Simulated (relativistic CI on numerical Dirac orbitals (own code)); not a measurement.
## Po XXV: computed level list

Method of calculation: Dirac-Coulomb-Breit CI, separate exchange-only KLI orbitals for each configuration, model QED (radiative potential, 1s self-energy scaled to tabulated hydrogen-like ionisation energies), unscaled Slater integrals (own radial code, finite nucleus).

CI space (outside the closed core [Ar] 3d10 4s2): 4p6 4d10 4f14, 4p6 4d10 4f13 5s, 4p6 4d10 4f12 5s2, 4p6 4d10 4f13 5p, 4p6 4d10 4f12 5s 5p, 4p6 4d10 4f12 5p2, 4p6 4d10 4f12 5s 5d, 4p6 4d10 4f13 5d, 4p6 4d10 4f12 5p 5d, 4p6 4d9 4f13 5s2, 4p6 4d10 4f13 5f, 4p6 4d9 4f14 5s, 4p6 4d10 4f13 6s, 4p6 4d10 4f12 5d2, 4p6 4d9 4f13 5s 5p, 4p6 4d10 4f13 6p, 4p6 4d9 4f13 5p2, 4p6 4d9 4f14 5p, 4p6 4d10 4f13 5g, 4p6 4d9 4f13 5s 5d, 4p6 4d10 4f13 6d, 4p6 4d10 4f13 6f, 4p6 4d9 4f13 5p 5d, 4p6 4d10 4f13 7s, 4p5 4d10 4f13 5s2, 4p6 4d8 4f14 5s2, 4p6 4d10 4f13 7p, 4p6 4d9 4f14 5d, 4p5 4d10 4f13 5s 5p, 4p6 4d9 4f13 5d2, 4p6 4d8 4f14 5s 5p, 4p5 4d10 4f14 5s, 4p5 4d10 4f13 5p2, 4p6 4d9 4f14 5f, 4p6 4d8 4f14 5p2, 4p6 4d9 4f14 6s. Levels of other configurations are missing.

| No. | Configuration | Term | J | E (eV) | % | Landé g | jj configuration (%) |
| --- | --- | --- | --- | --- | --- | --- | --- |
| 1 | 4p6 4d10 4f14 | 1S | 0 | 0.000 | 100 |  | closed (100) |
| 2 | 4p6 4d10 4f13 5s | 3F° | 4 | 63.407 | 100 | 1.247 | 4f7/2^7 5s (100) |
| 3 | 4p6 4d10 4f13 5s | 3F° | 3 | 64.129 | 55 | 1.042 | 4f7/2^7 5s (98) |
| 4 | 4p6 4d10 4f13 5s | 3F° | 2 | 69.480 | 100 | 0.662 | 4f5/2^5 4f7/2^8 5s (100) |
| 5 | 4p6 4d10 4f13 5s | 1F° | 3 | 70.182 | 55 | 1.034 | 4f5/2^5 4f7/2^8 5s (99) |
| 6 | 4p6 4d10 4f13 5p | 3D | 3 | 116.037 | 60 | 1.215 | 4f7/2^7 5p1/2 (99) |
| 7 | 4p6 4d10 4f13 5p | 3G | 4 | 116.637 | 44 | 1.075 | 4f7/2^7 5p1/2 (100) |
| 8 | 4p6 4d10 4f13 5p | 3G | 3 | 122.292 | 77 | 0.813 | 4f5/2^5 4f7/2^8 5p1/2 (100) |
| 9 | 4p6 4d10 4f13 5p | 3F | 2 | 123.334 | 41 | 0.904 | 4f5/2^5 4f7/2^8 5p1/2 (100) |
| 10 | 4p6 4d10 4f12 5s2 | 3H | 6 | 133.031 | 96 | 1.159 | 4f7/2^6 (94) |
| 11 | 4p6 4d10 4f12 5s2 | 3F | 4 | 134.365 | 59 | 1.137 | 4f7/2^6 (99) |
| 12 | 4p6 4d10 4f12 5s2 | 1D | 2 | 138.424 | 47 | 0.936 | 4f7/2^6 (87) |
| 13 | 4p6 4d10 4f12 5s2 | 3H | 5 | 138.749 | 99 | 1.030 | 4f5/2^5 4f7/2^7 (99) |
| 14 | 4p6 4d10 4f12 5s2 | 3F | 4 | 140.140 | 35 | 1.015 | 4f5/2^5 4f7/2^7 (97) |
| 15 | 4p6 4d10 4f12 5s2 | 3F | 3 | 140.574 | 99 | 1.080 | 4f5/2^5 4f7/2^7 (99) |
| 16 | 4p6 4d10 4f12 5s2 | 3P | 2 | 144.520 | 54 | 1.129 | 4f5/2^5 4f7/2^7 (72) |
| 17 | 4p6 4d10 4f12 5s2 | 3P | 0 | 145.103 | 78 |  | 4f7/2^6 (85) |
| 18 | 4p6 4d10 4f12 5s2 | 3H | 4 | 145.600 | 61 | 0.887 | 4f5/2^4 4f7/2^8 (97) |
| 19 | 4p6 4d10 4f12 5s2 | 1I | 6 | 146.302 | 96 | 1.001 | 4f5/2^5 4f7/2^7 (94) |
| 20 | 4p6 4d10 4f12 5s2 | 3P | 1 | 147.384 | 99 | 1.498 | 4f5/2^5 4f7/2^7 (99) |
| 21 | 4p6 4d10 4f12 5s2 | 1D | 2 | 150.124 | 48 | 1.091 | 4f5/2^4 4f7/2^8 (82) |
| 22 | 4p6 4d10 4f13 5p | 3G | 5 | 155.137 | 100 | 1.197 | 4f7/2^7 5p3/2 (100) |
| 23 | 4p6 4d10 4f13 5p | 3D | 2 | 155.413 | 50 | 1.078 | 4f7/2^7 5p3/2 (96) |
| 24 | 4p6 4d10 4f13 5p | 1F | 3 | 156.660 | 44 | 1.130 | 4f7/2^7 5p3/2 (99) |
| 25 | 4p6 4d10 4f13 5p | 3F | 4 | 157.842 | 72 | 1.177 | 4f7/2^7 5p3/2 (100) |
| 26 | 4p6 4d10 4f13 5p | 3D | 1 | 159.913 | 100 | 0.493 | 4f5/2^5 4f7/2^8 5p3/2 (100) |
| 27 | 4p6 4d10 4f12 5s2 | 1S | 0 | 160.328 | 78 |  | 4f5/2^4 4f7/2^8 (85) |
| 28 | 4p6 4d10 4f13 5p | 3G | 4 | 161.829 | 53 | 1.039 | 4f5/2^5 4f7/2^8 5p3/2 (100) |
| 29 | 4p6 4d10 4f13 5p | 3F | 2 | 162.905 | 59 | 0.839 | 4f5/2^5 4f7/2^8 5p3/2 (96) |
| 30 | 4p6 4d10 4f13 5p | 3F | 3 | 163.748 | 49 | 0.994 | 4f5/2^5 4f7/2^8 5p3/2 (100) |

Energies count from the lowest computed level; ° marks odd parity. Filled j subshells are mostly left out of the jj labels.

The mean weight of the leading LS term, summed over parents, in these 30 levels is 70 %, and that of the leading jj configuration (from the same eigenvectors) 96 %, so the LS labels are nominal.

At this charge transitions that keep the count of f electrons are usually good to a few per cent. Terms inside the open d or f shell come out too wide with unscaled integrals, by 10 to 20 % near the neutral atom and by less at high charge. Levels that differ in their count of f electrons can be misplaced by several ten thousand cm⁻¹, since the correlation energy of f electrons is missing or only estimated; rates across such gaps can be off by orders of magnitude.

LS names give the leading component of a level, which can be under half, so a name can repeat, a term be missing and a line seem to break the LS rules.

Time and hardware: the run behind this needed 7 s on one thread (processor not recorded).
